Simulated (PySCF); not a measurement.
Al(Cl)(OH)2(NH3) (AlClH5NO2), SMILES N.[Al]([OH])([OH])[Cl] (of its parts, which are bonded in the computed structure), neutral, multiplicity 1. Atoms are numbered in the order given.

```xyz
10

Al    -0.2707    -0.2596     0.0000
Cl     1.8430     0.1269     0.0000
O     -0.9440    -0.7668     1.5029
H     -0.6437    -1.5246     2.0093
O     -0.9440    -0.7668    -1.5029
H     -0.6437    -1.5246    -2.0093
N     -1.0941     1.5594     0.0000
H     -1.6806     1.6546    -0.8326
H     -1.6806     1.6546     0.8326
H     -0.4021     2.3111     0.0000
```

Geometry optimised at r2SCAN-D4/def2-SVP. The structure was generated by enumeration; whether it is a known compound was not checked. The values are those of a single conformer.

Calculation: B3LYP/def2-TZVP run with PySCF.

Symmetry labels are those of the subgroup Cs that the program uses (full group Cs).

List the valence orbital energies around the gap with their symmetry. (An estimate is asked for; the answer gives what the named calculation found.)


```tsv
orbital	symmetry	energy (eV)
HOMO−7	A'	-11.27
HOMO−6	A'	-9.99
HOMO−5	A'	-8.89
HOMO−4	A"	-8.79
HOMO−3	A'	-8.22
HOMO−2	A"	-8.10
HOMO−1	A'	-8.04
HOMO	A"	-7.57
LUMO	A'	-0.43
LUMO+1	A'	0.69
LUMO+2	A"	1.52
LUMO+3	A'	1.68
```
